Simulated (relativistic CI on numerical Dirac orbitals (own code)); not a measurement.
# Lv84+: sensitivity of the levels to the model

Base calculation: Dirac-Coulomb-Breit CI, orbitals from a KLI potential per configuration, model QED, unscaled Slater integrals.

CI space (outside the closed core [Ar] 3d10): 4s2.4p2, 4s2.4p.4d, 4s.4p3, 4s2.4d2, 4s2.4p.4f, 4p4, 4s.4p2.4d, 4s2.4f2, 4s.4p2.4f, 4s2.4d.4f, 4p2.4d2, 4s.4p.4d2, 4p2.4f2, 4p3.4d, 4s.4p.4d.4f, 4p3.4f. Levels of other configurations are missing.

Variants: (1) configuration mixing switched off. Shifts of the energy above 4s2.4p2 3P_0, in eV, for the lowest level and the first level of each name with at least 55 % of one term (blank where a level changes its place among those of its configuration and J or its character, or is not in the variant):

```
          Level     Base    Δ(1)
   4s2.4p2 3P_0     0.00    0.00
   4s2.4p2 3P_1  1176.38   +0.37
   4s2.4p2 1D_2  1183.33   +0.84
4s2.4p.4d 3F°_2  1486.51   -0.15
 4s2.4p.4f 3G_3  2031.96   -0.05
   4s2.4p2 3P_2  2367.04   +2.71
   4s2.4p2 1S_0  2384.07   +3.78
   4s.4p3 3D°_3  2579.85   +2.69
   4s.4p3 3P°_0  2588.68   +5.84
   4s.4p3 1D°_2  2606.48   +7.55
4s2.4p.4d 3P°_0  2699.24   -2.89
       4p4 3P_2  2825.09  +12.09
 4s.4p2.4d 5D_0  2867.23   -3.35
4s2.4p.4d 3F°_4  2877.39   +1.55
```

At this charge energies of transitions that change n are usually good to better than 1 %, and those within a shell (Δn = 0) to a few per cent.

Ionisation energy from the two ground configurations alone: base 8530.78 eV.

LS names give the leading component of a level, which can be under half, so a name can repeat, a term be missing and a line seem to break the LS rules.

Cost: of two timed runs behind this, the shorter needed 1.5 s of wall time and the longer 1.6 s, on one thread (processor not recorded).
